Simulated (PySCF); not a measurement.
**Levels of Db¹⁰²⁺ from EOM-EA-GCCSD**

Reference: closed-shell Db¹⁰³⁺, 1s2; one electron is added. Calculated with PySCF 2.14, two-component X2C-1e with screened spin-orbit coupling, an even-tempered Gaussian basis (15 s from 53 bohr⁻², ratio 2.6; 13 p from 69 bohr⁻², ratio 2.6; 6 d from 71 bohr⁻², ratio 2.8; 3 f from 3000 bohr⁻², ratio 2.8); frozen nothing; the 24 highest virtual spinors dropped; of the others 56 kept and the rest restored at second order. No Breit or QED terms. Binding energies in eV.

```tsv
level	Koopmans
2s1/2	46102.0
2p1/2	45810.9
2p3/2	37509.0
```

**Question.** How does correlation move these levels?

**Answer.** 2s1/2: second order 46102.5, EOM-CCSD 46102.5; 2p1/2: second order 45811.7, EOM-CCSD 45811.7; 2p3/2: second order 37509.4, EOM-CCSD 37509.4.

Only part of the computed levels is shown.
